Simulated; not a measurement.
The numbers below are computed, except where a source is named.
Species: U. Configuration: [Rn] 5f2 6d2.5 7s1.5 (fractional occupations, a model configuration). Code: a radial shooting solver on a logarithmic mesh with Libxc functionals. Model: Dirac Kohn-Sham, BLYP, spin-unpolarised, spherical densities, point nucleus; open shells fill j = l - 1/2 first.

Radial electron density D(r) = 4 pi r^2 rho(r):

```
   r/bohr * D(r) (the largest magnitude, 178, reaches the edge; | marks zero)
 0.003176 |                          *
 0.003727 |                             *
 0.004373 |                                 *
 0.005132 |                                     *
 0.006023 |                                        *
 0.007068 |                                          *
 0.008294 |                                           *
 0.009733 |                                           *
  0.01142 |                                          *
   0.0134 |                                        *
  0.01573 |                                      *
  0.01846 |                                      *
  0.02166 |                                       *
  0.02542 |                                          *
  0.02983 |                                               *
  0.03501 |                                                    *
  0.04108 |                                                      *
  0.04821 |                                                     *
  0.05657 |                                                 *
  0.06639 |                                            *
  0.07791 |                                            *
  0.09143 |                                               *
   0.1073 |                                                   *
   0.1259 |                                                    *
   0.1478 |                                              *
   0.1734 |                                     *
   0.2035 |                                *
   0.2388 |                                  *
   0.2802 |                                     *
   0.3288 |                                   *
   0.3859 |                           *
   0.4528 |                  *
   0.5314 |             *
   0.6236 |           *
   0.7318 |          *
   0.8588 |        *
    1.008 |     *
    1.183 |    *
    1.388 |  *
    1.629 |  *
    1.911 | *
    2.243 |*
    2.632 |*
    3.089 |*
    3.625 *
    4.254 *
    4.992 *
    5.858 *
    6.874 *
    8.067 *
    9.467 *
    11.11 *
    13.04 *
```

D(r) has 4 maxima, at r = 0.00877, 0.0421, 0.117, 0.292 bohr, and minima at 0.0180, 0.0743, 0.208 bohr, inside which lie 2.07, 10.90, 30.14 electrons.

Run time: the calculation behind this needed 0.2 s of wall time on one thread (processor not recorded).
